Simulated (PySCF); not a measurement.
Al2Br4H2, neutral, multiplicity 1. Atoms are numbered in the order given.

```xyz
8

Al     0.0000     0.0000     1.2926
Al     0.0000     0.0000    -1.2926
H     -1.1761     0.0000     0.0000
Br     0.0000     2.0006     2.3251
Br     0.0000    -2.0006     2.3251
H      1.1761     0.0000     0.0000
Br     0.0000     2.0006    -2.3251
Br     0.0000    -2.0006    -2.3251
```
Charge 0, spin multiplicity 1.

Geometry optimised at PBE-D3(BJ)/def2-SVP. The isomer is the one that the SMILES or the coordinates give; other isomers of the formula were not compared.

These are PBE0/pcSseg-1 (PySCF) values and carry that method's errors.

GIAO shieldings, no solvent; atoms alike by connectivity are averaged. δ = σ(ref) − σ: ¹H against TMS (σ = 31.56 ppm), references at their B3LYP-D3(BJ)/def2-TZVP geometries, non-relativistic (without spin–orbit terms, shifts of atoms bonded to Cl or Br come out too high).

```json
[
 {"nucleus": "¹H", "atoms": "H3, H6", "count": "2", "δ (ppm)": "5.41"}
]
```
